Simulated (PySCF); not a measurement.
Species: C6H7ClN2.
Z-matrix (Å and degrees, GFN2-xTB geometry), rows numbered from 1:
```
Cl
C   1  1.7075
C   2  1.3790  1  130.00
C   3  1.3991  2  103.76  1  -179.95
N   4  1.3188  3  111.21  2    -0.00
N   5  1.3296  4  106.59  3    -0.00
C   6  1.4215  2  127.84  1     0.02
C   7  1.5002  6  118.31  2  -145.16
C   8  1.4972  7   60.06  6  -108.13
H   3  1.0691  2  127.55  1     0.02
H   4  1.0712  3  128.50  2  -179.99
H   7  1.0816  6  111.91  2     0.25
H   8  1.0782  7  116.52  9   107.60
H   8  1.0787  7  118.16  9  -109.31
H   9  1.0784  7  116.50  8  -107.58
H   9  1.0787  7  118.17  8   109.25
```

Computed at PBE0/pcSseg-1 (PySCF, non-relativistic), with Q(35Cl) = −0.0817 b, Q(14N) = 0.02044 b: Cl1, 35Cl (I = 3/2): χzz = -78.02 MHz, η = 0.027; N5, 14N (I = 1): χzz = -4.736 MHz, η = 0.762; N6, 14N (I = 1): χzz = -3.468 MHz, η = 0.315.

Q: Where would the pure quadrupole (NQR) lines of 35Cl at Cl1 fall for the rigid, isolated species?

A: From ν = (|χ|/2)√(1 + η²/3): ν = 39.02 MHz (aryl chlorine). For 37Cl the ratio of quadrupole moments, 0.7881, gives 30.75 MHz.

Q: Find the zero-field quadrupole resonance frequencies of 14N at N5.

A: From ν± = (3/4)|χ|(1 ± η/3) and ν0 = |χ|η/2: ν+ 4.454 MHz, ν− 2.650 MHz, ν0 1.804 MHz (pyridine-type nitrogen).

Q: Find the zero-field quadrupole resonance frequencies of 14N at N6.

A: From ν± = (3/4)|χ|(1 ± η/3) and ν0 = |χ|η/2: ν+ 2.875 MHz, ν− 2.328 MHz, ν0 0.547 MHz (pyrrole-type nitrogen).

Q: Apply the simplest Townes–Dailey estimate (no s hybridisation, no π bonding), ionic character = 1 − χzz/χ0, where χ0 is the coupling for one missing p electron along the bond: −109.74 MHz for 35Cl.

A: Cl1 on C2: 1 − (-78.02)/(-109.74) = 0.29. In this model a purely covalent bond gives χ0 and a free halide ion gives zero; s hybridisation or π bonding, where present, is counted here as ionic character.

In a crystal, neighbours and librations shift these lines. GFN2-xTB bond lengths can be off by several hundredths of an ångström, more for odd bonds, and the gradients follow them. The small basis limits the accuracy of the gradients.

These values come from a run that also computed NMR shieldings. Hardware: one thread, Arm Neoverse V1 (aarch64), no GPU, on a shared host. Cost: 41 s of wall time (with the writing of density and orbital grids), 0.85 GiB resident at most.

One conformer stands for the species.
